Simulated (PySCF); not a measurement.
H2AlO, SMILES `[O+][AlH2]` (charge 1, multiplicity 3)

Method: B3LYP-D3(BJ)/def2-TZVP (PySCF).

The highest occupied spin orbital is -15.91 eV, the total energy is -318.4676 Ha and the cost is around 20 core-seconds (rough).

```xyz
4

O      1.5178     0.3296     0.0337
Al    -0.2025    -0.2422    -0.0048
H     -0.2447     1.4372    -0.0033
H     -1.0706    -1.5247    -0.0256
```
Charge +1, spin multiplicity 3.
